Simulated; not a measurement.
Results of a calculation; reference values are marked as such.
Db I, configuration [Rn] 5f14 6d4 7s1 (not the ground configuration). Level of theory: scalar-relativistic Kohn-Sham, B86b exchange with PBE correlation, spin-unpolarised, spherical densities, point nucleus (a radial shooting solver on a logarithmic mesh with Libxc functionals).

Radial electron density D(r) = 4 pi r^2 rho(r):

```
   r/bohr * D(r) (the largest magnitude, 211, reaches the edge; | marks zero)
0.0008972 |          *
 0.001236 |              *
 0.001688 |                    *
 0.002325 |                          *
 0.003201 |                                 *
 0.004373 |                                      *
 0.006023 |                                         *
 0.008294 |                                       *
  0.01133 |                                    *
   0.0156 |                                   *
  0.02132 |                                          *
  0.02936 |                                                     *
  0.04043 |                                                     *
  0.05523 |                                            *
  0.07606 |                                                *
   0.1047 |                                                      *
   0.1431 |                                        *
   0.1971 |                                      *
   0.2692 |                                      *
   0.3708 |                   *
   0.5106 |               *
   0.6975 |             *
   0.9606 |       *
    1.312 |   *
    1.807 | *
    2.489 |*
      3.4 *
    4.682 *
    6.448 *
    8.809 *
```

D(r) has 5 maxima, at r = 0.00627, 0.0345, 0.0990, 0.237, 0.544 bohr, and minima at 0.0137, 0.0613, 0.171, 0.468 bohr, inside which lie 1.79, 10.64, 30.27, 63.19 electrons.

The calculation behind this took 0.22 s of wall time on one thread of Intel Xeon Platinum 8375C. The host was shared with other jobs, which can slow a run.
